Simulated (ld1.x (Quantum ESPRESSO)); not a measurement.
Building the PAW potential for lead (Pb) (BP86, fully relativistic).

ld1.x (Quantum ESPRESSO) 7.5 input, shortened:

```
&input
   title='Pb', zed=82., rel=2, dft='BP', iswitch=3,
   config='[Xe] 4f14 5d10 6s2 6p2', rel_dist='average'
 /
 &inputp
   pseudotype=3, lpaw=.true., tm=.true., lloc=-1, rcloc=1.85,
   nlcc=.true., new_core_ps=.true., rcore=2.10,
   which_augfun='PSQ', rmatch_augfun_nc=.true.
 /
4
6S  1  0   2.00   0.00  1.65  2.05  0.0
6S  1  0   0.00  -0.45  1.65  2.05  0.0
6P  2  1   2.00   0.00  2.80  3.05  0.0
6P  2  1   0.00   0.60  2.80  3.05  0.0
 &test
   configts(1)='6s2 6p2'
 /
```

Open shells are filled in proportion to 2j + 1 (rel_dist='average').

All-electron outer shells of the reference configuration (BP86, scalar-relativistic, ld1.x):

```
shell  level (eV)  outermost node (bohr)  outermost maximum (bohr)
   5p      -85.95                   0.49                      0.88
   5d      -21.27                   0.52                      1.07
   6s      -12.20                   1.01                      1.95
   6p       -3.66                   1.18                      2.67
```

Q: Does this generation succeed?

A: No. ld1.x (Quantum ESPRESSO) 7.5 stopped with "new_paw_hamiltonian: negative rho": the spherical valence density built from the smooth waves and the augmentation charge turned negative at some radius.

Run time: the run behind this lasted 0.22 s of wall time on one thread (processor not recorded).
